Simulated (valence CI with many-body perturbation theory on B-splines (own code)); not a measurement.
E1 line list for Bh XXV

Method: valence CI with perturbative core correlation (CI+MBPT): five valence electrons over a frozen Dirac-Fock core [Xe] 4f14 5d10, radial functions for each j: 7 s, 7 p, 7 d, 7 f, 4 g, 2 h, with the one-electron correlation potential Σ1 (screened to all orders), the two-electron term Σ2, the three-electron term Σ3, Breit, model QED; selected single and double excitations, second order for the rest, scaled by the run's own slope (own B-spline code, finite nucleus).

No measured spectrum was set against this ion. As an estimate, terms of the open shell hold to a few per cent of their energy, and close levels can change places; configurations with another count of f electrons can be misplaced by thousands of cm⁻¹. Core correlation moves these levels by up to 14000 cm⁻¹, and in measured spectra 5 to 20 % of such shifts remained as error; rates that hang on mixing are uncertain with them. Among the levels kept, up to 340 cm⁻¹ of a level comes from second order outside the variational space, and about a tenth of that is noise between levels of different J, which matters for small intervals. The start configuration was taken from a lighter ion of the sequence.

Lines 151 to 175 of 175 in falling wavelength, among levels below 132430 cm⁻¹, chosen from the strongest by gf and those to the six lowest levels. Wavelengths and rates use the calculated energies, so an error of 2000 cm⁻¹ moves a line at 1373 Å by 2.7 % and its rate by three times that or more. Electric multipoles are in the length gauge, E1 and E2 with the static RPA response of the core. Weak lines are less certain than strong ones. Lines between different terms over intervals too small for the method are left out, as are lines whose strength nearly cancels. The highest levels of a list are the least certain.

Levels are named by their leading jj configuration (3d3/2^4 stands for four electrons in 3d with j = 3/2), which in mixed levels can hold well under half, so a name can repeat and another be missing. Letters in brackets count levels of one name in rising energy.

| λ vac (Å) | Upper | Lower | A (s⁻¹) | S (a.u.) with core polarisation | S without |
| --- | --- | --- | --- | --- | --- |
| 1373 | (5f5/2^4 6s) J=9/2 | (5f5/2^3 6s^2) J=9/2 | 6.96e+03 | 8.88e-05 | 1.30e-04 |
| 1349 | (5f5/2^3 5f7/2 6s) J=7/2 [a] | (5f5/2^3 6s^2) J=5/2 | 8.39e+00 | 8.13e-08 | 5.70e-08 |
| 1319 | (5f5/2^3 5f7/2 6s) J=3/2 [a] | (5f5/2^3 6s^2) J=5/2 | 1.36e+03 | 6.17e-06 | 8.98e-06 |
| 1300 | (5f5/2^3 5f7/2 6s) J=7/2 [c] | (5f5/2^2 5f7/2 6s^2) J=9/2 [a] | 8.97e+03 | 7.78e-05 | 1.12e-04 |
| 1271 | (5f5/2^3 5f7/2 6s) J=5/2 [a] | (5f5/2^3 6s^2) J=5/2 | 5.20e+03 | 3.16e-05 | 4.62e-05 |
| 1248 | (5f5/2^3 5f7/2 6s) J=9/2 [b] | (5f5/2^2 5f7/2 6s^2) J=11/2 [a] | 2.79e+01 | 2.68e-07 | 4.10e-07 |
| 1205 | (5f5/2^3 5f7/2 6s) J=7/2 [b] | (5f5/2^3 6s^2) J=5/2 | 1.30e+03 | 9.00e-06 | 1.35e-05 |
| 1203 | (5f5/2^3 5f7/2 6s) J=11/2 [b] | (5f5/2^2 5f7/2 6s^2) J=11/2 [a] | 1.54e+00 | 1.59e-08 | 3.05e-08 |
| 1177 | (5f5/2^3 5f7/2 6s) J=5/2 [b] | (5f5/2^3 6s^2) J=5/2 | 6.35e+03 | 3.06e-05 | 4.43e-05 |
| 1174 | (5f5/2^3 5f7/2 6s) J=1/2 | (5f5/2^3 6s^2) J=3/2 | 1.41e+04 | 2.25e-05 | 3.33e-05 |
| 1122 | (5f5/2^3 5f7/2 6s) J=13/2 [b] | (5f5/2^2 5f7/2 6s^2) J=11/2 [a] | 2.91e+03 | 2.84e-05 | 4.11e-05 |
| 1107 | (5f5/2^3 5f7/2 6s) J=3/2 [a] | (5f5/2^3 6s^2) J=3/2 | 3.39e+04 | 9.08e-05 | 1.34e-04 |
| 1073 | (5f5/2^3 5f7/2 6s) J=5/2 [a] | (5f5/2^3 6s^2) J=3/2 | 4.31e+04 | 1.58e-04 | 2.32e-04 |
| 1068 | (5f5/2^3 5f7/2 6s) J=7/2 [c] | (5f5/2^3 6s^2) J=5/2 | 4.63e+03 | 2.22e-05 | 3.00e-05 |
| 1052 | (5f5/2^3 5f7/2 6s) J=3/2 [b] | (5f5/2^3 6s^2) J=5/2 | 1.28e+05 | 2.93e-04 | 4.18e-04 |
| 1009 | (5f5/2^3 5f7/2 6s) J=11/2 [a] | (5f5/2^3 6s^2) J=9/2 | 2.21e+02 | 1.35e-06 | 2.05e-06 |
| 1004 | (5f5/2^3 5f7/2 6s) J=5/2 [b] | (5f5/2^3 6s^2) J=3/2 | 1.13e+02 | 3.39e-07 | 5.92e-07 |
| 993.8 | (5f5/2^4 6s) J=1/2 | (5f5/2^3 6s^2) J=3/2 | 4.53e+03 | 4.39e-06 | 5.74e-06 |
| 964.0 | (5f5/2^3 5f7/2 6s) J=9/2 [a] | (5f5/2^3 6s^2) J=9/2 | 2.97e+04 | 1.31e-04 | 1.93e-04 |
| 912.4 | (5f5/2^3 5f7/2 6s) J=3/2 [b] | (5f5/2^3 6s^2) J=3/2 | 4.53e+04 | 6.80e-05 | 9.89e-05 |
| 899.4 | (5f5/2^3 5f7/2 6s) J=7/2 [a] | (5f5/2^3 6s^2) J=9/2 | 1.98e+03 | 5.69e-06 | 8.09e-06 |
| 833.2 | (5f5/2^3 5f7/2 6s) J=7/2 [b] | (5f5/2^3 6s^2) J=9/2 | 1.41e+02 | 3.23e-07 | 4.89e-07 |
| 830.8 | (5f5/2^3 5f7/2 6s) J=9/2 [b] | (5f5/2^3 6s^2) J=9/2 | 1.59e+02 | 4.50e-07 | 6.39e-07 |
| 810.5 | (5f5/2^3 5f7/2 6s) J=11/2 [b] | (5f5/2^3 6s^2) J=9/2 | 6.63e+03 | 2.09e-05 | 3.08e-05 |
| 765.0 | (5f5/2^3 5f7/2 6s) J=7/2 [c] | (5f5/2^3 6s^2) J=9/2 | 3.62e+03 | 6.39e-06 | 8.50e-06 |

The calculation behind this took 24 min on one thread of Intel Xeon at 2.3 GHz. The host was shared with other jobs, which can slow a run.
